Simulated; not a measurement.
Problem. Species: Sg+. Configuration: [Rn] 5f13 6d3.5 7s2 7p0.5 (fractional occupations, a model configuration). All-electron calculation, Dirac Kohn-Sham, PBE, spin-unpolarised, spherical densities, finite nucleus; open shells fill j = l - 1/2 first; Fermi nuclear charge, rms radius 5.97 fm (estimated from 0.836 A^(1/3) + 0.57 fm). Program: a radial shooting solver on a logarithmic mesh with Libxc functionals.

Spin-orbit splittings of the eigenvalues, e(l+1/2) - e(l-1/2), with zeta = 2 splitting/(2l+1) and mean radii in bohr:

| shell | occ. | splitting (eV) | zeta (eV) | <r> j=l-1/2 | <r> j=l+1/2 |
|---|---|---|---|---|---|
| 2p | 6 | 7971 | 5314 | 0.03523 | 0.04757 |
| 3p | 6 | 1903 | 1268 | 0.1093 | 0.1313 |
| 3d | 10 | ? | ? | 0.1122 | 0.1184 |
| 4p | 6 | 529.8 | 353.2 | 0.2488 | 0.2897 |
| 4d | 10 | 90.31 | 36.13 | 0.2820 | 0.2933 |
| 4f | 14 | 25.92 | 7.405 | 0.2737 | 0.2791 |
| 5p | 6 | 144.6 | 96.43 | 0.5178 | 0.6010 |
| 5d | 10 | 21.11 | 8.443 | 0.6452 | 0.6719 |
| 5f | 13 | 3.823 | 1.092 | 0.8376 | 0.8594 |
| 6p | 6 | 26.27 | 17.51 | 1.166 | 1.412 |
| 6d | 3.5 | 1.829 | 0.7315 | 1.976 | 2.114 |
| 7p | 0.5 | 2.499 | 1.666 | 3.306 | 4.059 |

Estimate the 3d splitting.

Solution. 346.8 eV (zeta = 138.7 eV).

The run behind this took 0.18 s of wall time on one thread (processor not recorded).
